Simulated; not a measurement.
The numbers below are computed, except where a source is named.
Lr XXV, configuration [Xe] 4f14 5d10 5f1.

Code: a radial shooting solver on a logarithmic mesh with Libxc functionals. Model: Dirac Kohn-Sham, exchange-only PBE, spin-unpolarised, spherical densities, finite nucleus; open shells fill j = l - 1/2 first; Fermi nuclear charge, rms radius 5.95 fm (estimated from 0.836 A^(1/3) + 0.57 fm).

Energy parts (hartree):
| part | energy |
|---|---|
| total | -37515.7595 |
| kinetic | 49439.5179 |
| electron-nucleus | -98324.1959 |
| Hartree | 11933.1214 |
| exchange | -564.2030 |

Orbitals (lengths in bohr, moments of r in powers of bohr; r(max) is where P^2 peaks; r(90%) holds 90 % of the orbital's charge):
orbital,occ.,eigenvalue (hartree),r(90%),r(max),<r^2>
1s1/2,2,-5654.007,0.0215,0.006496,0.0001871
2s1/2,2,-1122.304,0.0753,0.04045,0.002700
2p1/2,2,-1089.313,0.0643,0.02771,0.001800
2p3/2,4,-838.3218,0.0801,0.03820,0.002953
3s1/2,2,-309.4279,0.183,0.1151,0.01759
3p1/2,2,-293.8386,0.175,0.1056,0.01556
3p3/2,4,-234.2927,0.204,0.1261,0.02155
3d3/2,4,-209.8265,0.181,0.09607,0.01593
3d5/2,6,-198.6675,0.189,0.1013,0.01748
4s1/2,2,-99.47249,0.380,0.2547,0.07948
4p1/2,2,-92.10981,0.379,0.2494,0.07794
4p3/2,4,-75.62077,0.433,0.2876,0.1027
4d3/2,4,-64.04736,0.433,0.2738,0.09900
4d5/2,6,-61.16250,0.448,0.2841,0.1063
4f5/2,6,-45.96877,0.435,0.2351,0.09373
4f7/2,8,-45.14592,0.442,0.2394,0.09699
5s1/2,2,-38.98679,0.735,0.5104,0.3069
5p1/2,2,-35.80928,0.755,0.5178,0.3206
5p3/2,4,-31.07009,0.849,0.5872,0.4079
5d3/2,4,-26.26955,0.903,0.6088,0.4526
5d5/2,6,-25.49500,0.929,0.6280,0.4796
5f5/2,1,-19.69775,1.03,0.6676,0.5759
5f7/2,0,-19.51046,1.05,0.6763,0.5893

The highest occupied level is 5f5/2 at -536.00 eV. The density falls to 0.001 e/bohr^3 at r = 1.62 bohr. The electron density at the nucleus is 1.573e+07 e/bohr^3. Summed over all electrons, <r^2> = 11.59 bohr^2, which gives a Langevin (diamagnetic) susceptibility term of -9.18 x 10^-6 cm^3/mol.

The calculation behind this took 0.15 s of wall time on one thread (processor not recorded).
